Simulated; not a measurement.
Consider the ligand exchange at the Al–C bond: `[CH3][AlH][CH3]` + `C#CO` → `C#C[O][AlH][CH3]` + CH₄.

Gas-phase electronic energies from the program, PBE0-D4/def2-TZVP geometries. CBS: MP2 limit from def2 TZ/QZ plus the TZ coupled-cluster correction, frozen cores. This one scheme is used for every species. DFT in def2-TZVPP. One conformer a species, not always the lowest.

| level | ΔE (kJ/mol) | difference from CCSD(T)/CBS |
| --- | --- | --- |
| BLYP-D4 | -176.8 | -4.9 |
| BLYP | -174.1 | -2.2 |
| PBE0 | -164.1 | 7.8 |
| r2SCANh | -173.9 | -2.0 |
| r2SCAN0 | -173.4 | -1.5 |
| BHLYP | -179.0 | -7.1 |
| LC-ωPBE | -165.4 | 6.5 |
| CCSD/def2-SVP | -175.6 | -3.7 |
| SCS-MP2/def2-TZVPP | -177.5 | -5.6 |
| MP2/CBS(def2) | -176.6 | -4.7 |
| CCSD(T)/CBS | -171.9 | 0 |

Largest T1 diagnostic among the species: 0.013.

From BLYP to BHLYP (50 % exact exchange), in def2-TZVPP and without D4, ΔE moves by −5.0 kJ/mol. In def2-TZVPP, CCSD(T) changes the Hartree–Fock value by +10.4 kJ/mol (the triples alone add +0.6 kJ/mol) and MP2 changes it by +5.7 kJ/mol.

CCSD(T)/CBS has its own doubt, a few kJ/mol and more with outer-core shells, so smaller differences from it don't rank the levels.

Wall times of runs on species here (5 to 10 atoms): CCSD(T)/def2-SVP single point (4 runs), 0.2 to 6 s each; PBE0-D4/def2-TZVP vibrational analysis (4 runs), 1.7 s to 3.7 min each. They ran on 2 to 4 threads of Arm Neoverse V1 or Arm Neoverse V2 (where recorded). Some hosts were shared, so the times are rough. The program was a development build.
